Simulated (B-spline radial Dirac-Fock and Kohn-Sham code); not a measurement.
Magnetic form factor of the 4f shell of Fr³⁴⁺

System: francium as Fr³⁴⁺, 1s2 2s2 2p6 3s2 3p6 3d10 4s2 4p6 4d10 4f7.

The computed values come from a radial B-spline solver: Dirac-Fock densities. ⟨j_K⟩ is the integral of the 4f radial density with the spherical Bessel function j_K(4πsr), s = sin θ/λ.

Hund's rules give S = 7/2, L = 0, J = 7/2 for 4f7, so g = 2.000, and the dipole approximation is F = ⟨j0⟩ + C₂⟨j2⟩ with C₂ = (2 − g)/g = 0.000.

| s (Å⁻¹) | ⟨j0⟩ | ⟨j2⟩ | ⟨j4⟩ | ⟨j6⟩ | F (dipole) |
| --- | --- | --- | --- | --- | --- |
| 0 | 1.0000 | 0.0000 | 0.0000 | 0.0000 | 1.0000 |
| 0.09 | 0.9918 | 0.0033 | 0.0000 | 0.0000 | 0.9918 |
| 0.11 | 0.9877 | 0.0049 | 0.0000 | 0.0000 | 0.9877 |
| 0.13 | 0.9829 | 0.0068 | 0.0000 | 0.0000 | 0.9829 |
| 0.16 | 0.9742 | 0.0102 | 0.0000 | 0.0000 | 0.9742 |
| 0.2 | 0.9600 | 0.0159 | 0.0001 | 0.0000 | 0.9600 |
| 0.24 | 0.9429 | 0.0225 | 0.0002 | 0.0000 | 0.9429 |
| 0.3 | 0.9122 | 0.0344 | 0.0005 | 0.0000 | 0.9122 |
| 0.37 | 0.8695 | 0.0507 | 0.0011 | 0.0000 | 0.8695 |
| 0.46 | 0.8054 | 0.0743 | 0.0025 | 0.0001 | 0.8054 |
| 0.56 | 0.7252 | 0.1027 | 0.0052 | 0.0002 | 0.7252 |
| 0.69 | 0.6128 | 0.1395 | 0.0107 | 0.0005 | 0.6128 |
| 0.85 | 0.4728 | 0.1797 | 0.0211 | 0.0016 | 0.4728 |
| 1.04 | 0.3198 | 0.2132 | 0.0380 | 0.0042 | 0.3198 |
| 1.28 | 0.1652 | 0.2288 | 0.0632 | 0.0105 | 0.1652 |
| 1.57 | 0.0443 | 0.2127 | 0.0916 | 0.0226 | 0.0443 |

Radial moments of the shell: ⟨r²⟩ = 0.1383, ⟨r⁴⟩ = 0.03115, ⟨r⁶⟩ = 0.01044 in powers of bohr.
